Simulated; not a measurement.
# Ligand exchange: SiH2(SiH3)Cl + C2H3FSn → SiH2(SiH3)F + C2H3ClSn

Gas-phase species: SiH2(SiH3)Cl, singlet; C2H3FSn `C#[C][SnH2][F]`, singlet; SiH2(SiH3)F, singlet; C2H3ClSn `C#[C][SnH2][Cl]`, singlet. The partners trade Cl for F: Si–Cl and Sn–F bonds give way to Si–F and Sn–Cl.

Shapes, held fixed at every level: PBE0-D4/def2-TZVP. Programs: an electronic-structure code. Electronic energies: no zero-point or thermal term.

Task: Estimate ΔE of this reaction.

Result: The highest level, CCSD(T)/def2-TZVPP, gives ΔE = -66.3 kJ/mol; the levels span -76.3 to -60.3. The column of differences is taken from that level and isn't an error. No measured value is set beside it here. For atoms past krypton def2 sets carry core potentials with scalar relativity. Outer-core shells of Sn are correlated, in sets that cover them unevenly.

```tsv
level	kind	ΔE (kJ/mol)	less CCSD(T)/def2-TZVPP
HF/def2-TZVPP	Hartree–Fock	-76.3	-10.0
r2SCAN-D4/def2-TZVPP	meta-GGA	-60.3	+6.0
PBE0-D4/def2-TZVPP	global hybrid	-60.5	+5.8
B2PLYP/def2-TZVPP	double hybrid	-64.9	+1.4
MP2/def2-TZVPP	perturbation theory	-67.0	-0.7
CCSD/def2-TZVPP	coupled cluster or CI	-68.3	-2.0
CCSD(T)/def2-TZVPP	coupled cluster or CI	-66.3	0.0
```

Timing: 19 timed runs behind this (inputs of 7 to 8 atoms) needed 1.9 s to 3.2 min of wall time each (median 8.5 s), on 2 threads (processor not recorded), plus one NVIDIA H100 GPU for one of the runs. Some GPUs were shared, and the program was a development build.
